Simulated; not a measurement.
Program: an electronic-structure code.

Input file:

```yaml
crystal:
  periodic: [false, false, false]
  atoms:
    - { symbol: Ge, position_ang: [0.161967, -0.01731, 0.041675] }
    - { symbol: F, position_ang: [0.111994, 0.029801, 1.7609] }
    - { symbol: H, position_ang: [1.603965, -0.058487, -0.399425] }
    - { symbol: O, position_ang: [-0.604714, 1.397528, -0.593201] }
    - { symbol: H, position_ang: [-1.548601, 1.443991, -0.554296] }
    - { symbol: O, position_ang: [-0.789726, -1.412157, -0.379746] }
    - { symbol: H, position_ang: [-0.906083, -2.079766, 0.279993] }
basis:
  gaussian: { orbitals: def2-SVP }
hamiltonian:
  xc: hf
neb:
  order_check: false
  images: 5
  f_tol: 0.05
  max_iterations: 8
  final_atoms:
    - { symbol: H, position_ang: [-1.89707435, -2.4972349, -0.84611178] }
    - { symbol: O, position_ang: [-1.58462029, -1.61870773, -0.6896625] }
    - { symbol: H, position_ang: [-0.90951336, 0.74659505, -0.36324451] }
    - { symbol: O, position_ang: [-0.14847952, 0.39120244, 0.08106648] }
    - { symbol: H, position_ang: [0.99842862, 1.55424648, 0.721369] }
    - { symbol: F, position_ang: [1.62946839, 2.11151924, 1.07740275] }
    - { symbol: Ge, position_ang: [-0.05940749, -1.38402057, 0.17508056] }
  initial_path: idpp
```

Launched with:

```bash
$ dft run input.yaml --threads 1 --pin off --max-ram 2048MiB --backend cpu --events-out ev --progress --plain --runs-dir out
```

Q: What does the program answer?

A: The input was rejected before any iteration.

```
Error: 4 input errors — fix all and re-run
  1. invalid value for `neb.final_atoms`: atom 0 is H but atom 0 of crystal.atoms is Ge — the final endpoint must list the same atoms in the same order
  2. invalid value for `neb.final_atoms`: atom 1 is O but atom 1 of crystal.atoms is F — the final endpoint must list the same atoms in the same order
  3. invalid value for `neb.final_atoms`: atom 5 is F but atom 5 of crystal.atoms is O — the final endpoint must list the same atoms in the same order
  4. invalid value for `neb.final_atoms`: atom 6 is Ge but atom 6 of crystal.atoms is H — the final endpoint must list the same atoms in the same order
```

The run behind this (7 atoms in its input) lasted 0.03 s of wall time on one thread of Arm Neoverse N1. The host was shared, and the program was a development build.
